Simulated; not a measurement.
Reaction (cleavage of the Sb–B bond): `O[BH][SbH2]` + `C#CO` → `C#C[O][SbH2]` + `BO`

Gas-phase electronic energies from the program, PBE0-D4/def2-TZVP geometries. CCSD(T)/CBS is the MP2 limit (def2-TZVPP, def2-QZVPP) plus CCSD(T) − MP2 in def2-TZVPP, frozen cores. This one scheme is used for every species. DFT in def2-TZVPP. def2 core potentials past Kr. For Sb outer-core shells are correlated without core-valence functions, which leaves a few kJ/mol of doubt a bond. One conformer a species, not always the lowest.

```json
{"level": "LDA (SPW92)", "ΔE (kJ/mol)": "3.8"}
{"level": "BHLYP-D4", "ΔE (kJ/mol)": "-23.3"}
{"level": "ωB97X-V", "ΔE (kJ/mol)": "-18.2"}
{"level": "revPBE", "ΔE (kJ/mol)": "-10.8"}
{"level": "CAM-B3LYP", "ΔE (kJ/mol)": "-22.6"}
{"level": "LC-ωPBE", "ΔE (kJ/mol)": "-9.3"}
{"level": "CCSD(T)/def2-TZVPP", "ΔE (kJ/mol)": "-11.9"}
{"level": "MP2/CBS(def2)", "ΔE (kJ/mol)": "-15.4"}
```

Q: What does CCSD(T)/CBS give? (Best estimate.)

A: Computed: -13.7 kJ/mol. The listed levels differ from it by 17.5, -9.6, -4.5, 2.9, -8.9, 4.4, 1.8, -1.7 kJ/mol.

Q: What do rigid-rotor, harmonic-oscillator terms from PBE0-D4/def2-TZVP frequencies (298.15 K, 1 bar) make of the CCSD(T)/CBS value? (Estimate.)

A: Computed: ΔZPE = -3.9 kJ/mol, ΔH = -18.2 kJ/mol, ΔS = -3 J/(mol·K), ΔG = -17.4 kJ/mol.

Largest T1 diagnostic among the species: 0.015.

From r2SCAN to r2SCAN0 (25 % exact exchange), in def2-TZVPP and without D4, ΔE moves by +6.0 kJ/mol. Leaving LDA and LC-ωPBE aside and taking each functional with its dispersion term where it has one, the values, not all of them listed here, spread over 24.8 kJ/mol, from BLYP-D4 to HSE06-D4. LDA lies +12.3 kJ/mol from PBE without D4.

CCSD(T)/CBS has its own doubt, a few kJ/mol and more with outer-core shells, so smaller differences from it don't rank the levels.

Wall times of runs on species here (5 to 7 atoms): HSE06-D4/def2-TZVPP single point, 0.86 s on 2 threads; BHLYP-D4/def2-TZVPP single point (4 runs), 0.55 to 2.3 s each on 2 to 4 threads; PBE0-D4/def2-TZVP relaxation (4 runs), 3.5 to 26 s each on 2 to 4 threads; PBE0-D4/def2-TZVP vibrational analysis (4 runs), 10 to 78 s each on 2 to 4 threads. They ran on various AMD EPYC and Arm Neoverse processors (where recorded). Some hosts were shared, so the times are rough. The program was a development build.
